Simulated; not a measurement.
Correlation energies from several functionals, in hartree. Species: Re [Xe] 4f14 5d5 6s2; Mc [Rn] 5f14 6d10 7s2 7p3. All-electron calculation, non-relativistic Kohn-Sham, PBE, spin-polarised, spherical densities, point nucleus. Program: a radial shooting solver on a logarithmic mesh with Libxc functionals. Every spin shell is full or empty, so the densities are truly spherical. Functionals are evaluated on that one density, not self-consistently.

| functional | Re | Mc |
|---|---|---|
| PW92 | -7.6678 | -12.518 |
| VWN5 | -7.7000 | -12.566 |
| Wigner | -3.9486 | -6.1785 |
| Chachiyo | -7.5774 | -12.395 |
| PBE | -4.4751 | -7.6186 |
| P86 | -5.0398 | -8.5161 |
| AM05 | -7.2157 | -11.885 |
| TPSS | -4.4725 | -7.6107 |
| revTPSS | -4.5136 | -7.6634 |

Of two timed runs behind this, the shorter took 0.33 s of wall time and the longer 0.36 s, on one thread (processor not recorded).
